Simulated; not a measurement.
Th+, configuration [Rn] 6d1 7s1 7p1 (not the ground configuration).

Calculated with a radial shooting solver on a logarithmic mesh with Libxc functionals: non-relativistic Kohn-Sham, SCAN, spin-unpolarised, spherical densities, point nucleus; meta-GGA in the generalised Kohn-Sham scheme; relativity is left out, which matters for an element this heavy.

Energy parts (hartree):
part                       energy
total                 -24364.7754
kinetic                24359.8039
electron-nucleus      -57757.2036
Hartree                 9453.5327
exchange-correlation    -420.9084

Orbitals (lengths in bohr, moments of r in powers of bohr; r(max) is where P^2 peaks):
| orbital | occ. | eigenvalue (hartree) | <r^4> | r(max) |
|---|---|---|---|---|
| 1s | 2 | -3530.446 | 3.586e-07 | 0.01116 |
| 2s | 2 | -610.4803 | 0.00005628 | 0.06035 |
| 2p | 6 | -589.9645 | 0.00003496 | 0.04678 |
| 3s | 2 | -153.3701 | 0.001823 | 0.1633 |
| 3p | 6 | -143.3168 | 0.001590 | 0.1531 |
| 3d | 10 | -124.5854 | 0.001025 | 0.1198 |
| 4s | 2 | -38.71735 | 0.03582 | 0.3572 |
| 4p | 6 | -34.09515 | 0.03723 | 0.3545 |
| 4d | 10 | -25.54213 | 0.03963 | 0.3429 |
| 4f | 14 | -13.83415 | 0.04290 | 0.2934 |
| 5s | 2 | -8.80346 | 0.6607 | 0.7434 |
| 5p | 6 | -7.04704 | 0.8131 | 0.7681 |
| 5d | 10 | -4.01002 | 1.393 | 0.8310 |
| 6s | 2 | -1.68306 | 15.42 | 1.593 |
| 6p | 6 | -1.17522 | 24.31 | 1.732 |
| 6d | 1 | -0.43864 | 106.6 | 2.197 |
| 7s | 1 | -0.34400 | 538.2 | 3.815 |
| 7p | 1 | -0.23987 | 971.2 | 4.361 |

The highest occupied level is 7p at -6.527 eV. Summed over all electrons, <r^2> = 106.0 bohr^2, which gives a Langevin (diamagnetic) susceptibility term of -84 x 10^-6 cm^3/mol.

Run on one thread of a shared host, so times are rough (Intel(R) Xeon(R) Platinum 8375C CPU @ 2.90GHz): 0.16 s of CPU time, 0.16 s wall, 14 iterations on 2686 mesh points.
